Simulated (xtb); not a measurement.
C₂H₆Se₂, charge -1, doublet, at the geometry of the source list (a state made from the parent by changing its charge; the spin is typed, not shown lowest); GFN2-xTB run with xtb.

Starting point, a job that works:

Input for xtb:
```
$ xtb mol.xyz --gfn 2 --chrg -1 --uhf 1 --json

# file mol.xyz
10

C      2.01510000    -0.32350000    -0.24910000
Se     1.02440000     1.33360000     0.16400000
Se    -0.89960000     0.95360000    -1.02150000
C     -2.03050000     0.08300000     0.34350000
H      3.05470000    -0.14740000     0.01100000
H      1.92310000    -0.53140000    -1.31100000
H      1.61680000    -1.14640000     0.33800000
H     -2.87930000    -0.35460000    -0.17780000
H     -2.37080000     0.82700000     1.06170000
H     -1.45390000    -0.69400000     0.84130000
```

It converges to -13.85734 Eh.

Edit:
```diff
-$ xtb mol.xyz --gfn 2 --chrg -1 --uhf 1 --json
+$ xtb mol.xyz --gfn 2 --chrg -1 --uhf 1 --optimise --json
```

### Question
Predict the outcome of the edited job.

### Answer
An option is misspelt. The program ignores the option; the run is otherwise unchanged.

Edit:
```diff
-$ xtb mol.xyz --gfn 2 --chrg -1 --uhf 1 --json
+$ xtb mol.xyz --gfn 2 --chrg -1 --uhf 2 --json
```

### Question
What does the program do after this edit?

### Answer
--uhf was given the multiplicity, not the number of unpaired electrons. The program accepts it and gives the same energy as the correct input, -13.85734 Eh, so here the slip does no harm.

Edit:
```diff
-H     -2.87930000    -0.35460000    -0.17780000
+Hh    -2.87930000   -0.35460000   -0.17780000
```

### Question
What does the program do after this edit?

### Answer
The element symbol of atom 8 was typed as Hh. The program stops before any SCF cycle: `-1- Error: Cannot map symbol to atomic number`.

Edit:
```diff
 10
-
```

### Question
What happens when this is run?

### Answer
The XYZ file lacks its comment line. The program stops before any SCF cycle: `-1- Error: Atom number missmatch in xyz file`.
